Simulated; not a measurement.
Program: an electronic-structure code.

Input file:

```yaml
crystal:
  periodic: [false, false, false]
  atoms:
    - { symbol: W, position_ang: [-0.014924, -0.052502, 0.002671] }
    - { symbol: F, position_ang: [0.293648, -0.194619, 1.893164] }
    - { symbol: F, position_ang: [1.86565, -0.319696, 0.313911] }
    - { symbol: F, position_ang: [-0.312644, 1.840454, 0.154972] }
    - { symbol: F, position_ang: [-1.867476, 0.032693, 0.092036] }
    - { symbol: Cl, position_ang: [0.074798, -2.443061, -0.035893] }
    - { symbol: H, position_ang: [0.483778, 0.519527, -1.667835] }
basis:
  gaussian: { orbitals: def2-SVP }
hamiltonian:
  xc: blyp
  dispersion: d4
md:
  timestep: 4.0
  n_steps: 25
  ensemble: nvt_langevin
  initial_velocities: maxwell_boltzmann
  seed: 868883
```

Launched with:

```bash
$ dft run input.yaml --threads 2 --pin off --max-ram 3072MiB --backend cpu --events-out ev --progress --plain --runs-dir out
```

Question: What happens when this is run?

Answer: The program refused the input.

```
Error: invalid value for `md.temperature`: is required — the nvt_* ensembles, npt_langevin and the maxwell_boltzmann velocity draw need a target temperature in K
```

Run time: the BLYP-D4/def2-SVP dynamics run behind this (7 atoms in its input) lasted 0.02 s of wall time on 2 threads of Arm Neoverse V2. The host was shared with other jobs. The program was a development build.
